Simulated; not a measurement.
Input (CCSD(T)/aug-cc-pV(D+d)Z):
A basis named .json is the Basis Set Exchange file of that set.

Input:
```yaml
crystal:
  periodic: [false, false, false]
  atoms:
    - {symbol: O, position_ang: [0.70867921, 1.19788688, -0.85888231]}
    - {symbol: Si, position_ang: [-0.00000000, -0.00000000, -0.00000000]}
    - {symbol: O, position_ang: [-1.03597834, 0.72490860, 1.03734971]}
    - {symbol: O, position_ang: [-0.67921799, -1.01192317, -1.09064772]}
    - {symbol: O, position_ang: [1.00651712, -0.91087231, 0.91218032]}
    - {symbol: H, position_ang: [0.91158856, 2.01234190, -0.39203975]}
    - {symbol: H, position_ang: [-1.32766227, 0.21337867, 1.79610446]}
    - {symbol: H, position_ang: [-1.07502722, -0.61543578, -1.87076563]}
    - {symbol: H, position_ang: [1.49110092, -1.61028478, 0.46670092]}
basis:
  gaussian:
    orbitals: aug-cc-pV_D+d_Z.json
magnetization: {spin_polarized: false}
correlation: {method: ccsd_t, electrons: outside_noble_gas}
output: {forces: true}
```

Output:

```
Functional definition: HF
integrals: 0.51 GiB planned
1556 factors; integrals over basis functions are off by at most 6.3e-4 eV
mean field: 0.90 GiB planned
mean field evaluation 1: about -16075.1009 eV, gradient 6.0e1 eV
mean field evaluation 2: about -16075.4133 eV, gradient 6.1e1 eV
mean field evaluation 4: about -16081.6801 eV, gradient 3.1e0 eV
mean field evaluation 8: about -16081.7240 eV, gradient 1.1e-1 eV
mean field evaluation 16: about -16079.3056 eV, gradient 3.4e1 eV
mean field -16081.72402430 eV, -590.9924573089 hartree, gradient 1.5e-6 eV, S^2 0.000000; 0 other end points of the search recorded, 0 dependent functions left out
9 core orbitals not correlated
reference -16081.72402430 eV, -590.9924573089 hartree; 16, 16 occupied and 135, 135 virtual orbitals, 1556 factors
densities: 2.95 GiB planned
second order -24.56725482 eV of doubles, -0.00000000 eV of singles
coupled cluster: 1.61 GiB planned
cycle   1  -24.42635839 eV  change    1.4e-1 eV  update   1.1e-1
cycle   2  -24.93857673 eV  change   -5.1e-1 eV  update   2.9e-2
cycle   3  -25.07432847 eV  change   -1.4e-1 eV  update   1.5e-2
cycle   4  -25.06338190 eV  change    1.1e-2 eV  update   2.7e-3
cycle   5  -25.06108171 eV  change    2.3e-3 eV  update   1.1e-3
cycle   6  -25.06183731 eV  change   -7.6e-4 eV  update   3.2e-4
cycle   7  -25.06181464 eV  change    2.3e-5 eV  update   1.1e-4
cycle   8  -25.06171781 eV  change    9.7e-5 eV  update   3.7e-5
cycle   9  -25.06170103 eV  change    1.7e-5 eV  update   1.1e-5
perturbative correction -0.70528451 eV, -0.0259187277 hartree
the calculation of the forces begins
Total energy: -16107.49100984 eV, -591.9393765621 hartree
Atom 0 at     0.708679     1.197887    -0.858882 Å, force     0.246569     0.402538    -0.534516 eV/Å
Atom 1 at    -0.000000    -0.000000    -0.000000 Å, force    -0.000000    -0.000000    -0.000000 eV/Å
Atom 2 at    -1.035978     0.724909     1.037350 Å, force    -0.389456     0.486140     0.347178 eV/Å
Atom 3 at    -0.679218    -1.011923    -1.090648 Å, force    -0.188441    -0.582843    -0.365135 eV/Å
Atom 4 at     1.006517    -0.910872     0.912180 Å, force     0.331329    -0.305835     0.552474 eV/Å
Atom 5 at     0.911589     2.012342    -0.392040 Å, force     0.025901     0.127675     0.116449 eV/Å
Atom 6 at    -1.327662     0.213379     1.796104 Å, force    -0.034153    -0.122280     0.120055 eV/Å
Atom 7 at    -1.075027    -0.615436    -1.870766 Å, force    -0.064750     0.105730    -0.123129 eV/Å
Atom 8 at     1.491101    -1.610285     0.466701 Å, force     0.073002    -0.111125    -0.113376 eV/Å
Dipole moment:    -0.000000    -0.000000    -0.000000 e Å
```
